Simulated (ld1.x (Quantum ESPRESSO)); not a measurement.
# Transferability test, PAW potential for scandium (Sc)

ld1.x (Quantum ESPRESSO) 7.5 input, shortened:

```
&input
   title='Sc', zed=21., rel=1, dft='PBE', iswitch=3,
   config='[Ar] 3d1 4s1.5 4p0'
 /
 &inputp
   pseudotype=3, lpaw=.true., tm=.true., lloc=-1, rcloc=2.00,
   nlcc=.true., rcore=1.22,
   which_augfun='PSQ', rmatch_augfun_nc=.true.
 /
6
4S  1  0   1.50   0.00  3.15  3.55  0.0
4S  1  0   0.00   3.30  3.15  3.55  0.0
3P  2  1   6.00   0.00  1.75  2.25  0.0
4P  3  1   0.00   0.00  1.75  2.25  0.0
3D  3  2   1.00   0.00  1.75  2.15  0.0
3D  3  2   0.00   0.55  1.75  2.15  0.0
 &test
   configts(1)='3p6 3d1 4s1.5 4p0'
 /
```

Energies are relative to the spin-unpolarised reference configuration 3p6 3d1 4s1.5 4p0; without spin polarisation the order of configurations can differ from experiment.

Its overlap operator is not positive definite in a basis up to 400 Ry (lowest eigenvalue s -0.02), so the file is unfit for use: the generalised eigenproblem breaks down once the basis is large enough, and its test numbers describe a broken file.

| valence configuration | charge | ΔE all-electron (eV) | error AE − PS (meV) |
| --- | --- | --- | --- |
| 3p6 3d1 4s2 4p0 | 0 | -2.754 | +0.6 |
| 3p6 3d1 4s1 4p0 | +1 | 4.142 | +0.1 |
| 3p6 3d1 4s0 4p0 | +2 | 16.911 | -1.8 |
| 3p6 3d0 4s2 4p0 | +1 | 5.627 | -62 |
| 3p6 3d0 4s2 4p1 | 0 | 0.710 | -42 |
| 3p6 3d2 4s0 4p0 | +1 | 4.824 | -27 |
| 3p6 3d1 4s0 4p1 | +1 | 7.572 | 0.0 |

The ghost test of this file was not conclusive.

Cost: the calculation behind this needed 1.9 s of wall time on one thread (processor not recorded).
